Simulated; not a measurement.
Species: O VI. Configuration: 1s1 2s2 (not the ground configuration). All-electron calculation, scalar-relativistic Kohn-Sham, exchange-only PBE, spin-polarised, spherical densities, point nucleus; open shells are filled with parallel spins first. Program: a radial shooting solver on a logarithmic mesh with Libxc functionals.

Normalised radial functions P(r) = r R(r), r in bohr:

r	1s up	1s down
0.006275	0.2707	0.2653
0.007604	0.3244	0.3180
0.009287	0.3907	0.3830
0.01125	0.4659	0.4566
0.01363	0.5536	0.5426
0.01665	0.6597	0.6466
0.02018	0.7768	0.7614
0.02445	0.9091	0.8911
0.02986	1.0628	1.0417
0.03618	1.2235	1.1994
0.04384	1.3936	1.3664
0.05312	1.5668	1.5368
0.06489	1.7407	1.7083
0.07862	1.8886	1.8550
0.09526	2.0021	1.9692
0.1164	2.0651	2.0356
0.141	2.0549	2.0319
0.1708	1.9623	1.9491
0.2086	1.7739	1.7730
0.2528	1.5144	1.5252
0.3063	1.2025	1.2251
0.3741	0.8615	0.8920
0.4533	0.5614	0.5954
0.5493	0.3227	0.3527
0.6709	0.1542	0.1744
0.8129	0.0627	0.0738
0.985	0.0204	0.0251
1.203	0.0047	0.0062
1.458	0.0008	0.0012
1.766	0.0001	0.0001
2.157	0.0000	0.0000
2.614	0.0000	0.0000

1s up: eigenvalue -740.81 eV, 0 radial nodes, <r> = 0.189 bohr, 90 % of the charge inside 0.337 bohr. 1s down (empty): eigenvalue -694.39 eV, 0 radial nodes, <r> = 0.194 bohr, 90 % of the charge inside 0.347 bohr.

The run behind this took 0.06 s of wall time on one thread of Intel Xeon Platinum 8375C. The host was shared, so the time is rough.
